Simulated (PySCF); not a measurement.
An unknown gives this computed stick spectrum. The calculation used TDDFT PBE0/def2-SVPD, vertical, gas phase, core orbitals frozen in the response (PySCF 2.14.0, density-fitted response routines). Geometries: GFN2-xTB, one conformer each.

| state | λ (nm) | f |
| --- | --- | --- |
| S1 | 149.8 | 0.011 |
| S2 | 147.2 | 0.0073 |
| S3 | 144.5 | 0.018 |
| S4 | 139.9 | 0.032 |
| S5 | 137.3 | 0.021 |
| S6 | 134.4 | 0.028 |

**Question.** Which structure fits? All have the formula C4H6F2O2.
A. `CO/C=C/OC(F)F`
B. `C[C@@]1(OC(F)F)CO1`
C. `C=C(OCOCF)F`

**Answer.** B. Its S1, at 8.28 eV, is the highest among the candidates; the nearest of the others has S1 at 6.37 eV. S1 is HOMO→LUMO (92%). Löwdin shares by element: HOMO oxygen 58%, carbon 25% or more (atoms not listed hold the other 17%); LUMO carbon 37% or more, hydrogen 21% or more (atoms not listed hold the other 42%). At the same level the other candidates give, for their lowest levels:
- `CO/C=C/OC(F)F`: 196 nm (f 0.035); 194 nm (f 0.004); 183 nm (f 0.209); 178 nm (f 0.051); 167 nm (f 0.010); T1 4.32 eV; HOMO -6.84, LUMO 0.47 eV
- `C=C(F)OCOCF`: 195 nm (f 0.030); 173 nm (f 0.352); 171 nm (f 0.066); 168 nm (f 0.052); 161 nm (f 0.007); T1 4.47 eV; HOMO -7.04, LUMO 0.50 eV

Shape of the structure used: `[CH3:1][C@@:2]1([O:3][CH:4]([F:5])[F:6])[CH2:7][O:8]1`: C1–C2–O3–C4 -88°, C2–O3–C4–F5 -157°.
Triplets come from the Tamm–Dancoff approximation.

Without π bonds the low states may be Rydberg-like; a valence basis with one diffuse set may place them up to an eV too high.

Time and hardware: 3 timed runs behind this (TDDFT PBE0/def2-SVPD; inputs of 14 atoms) took 30 to 67 s of wall time each, on one thread of various Arm Neoverse processors. The hosts were shared with other jobs.
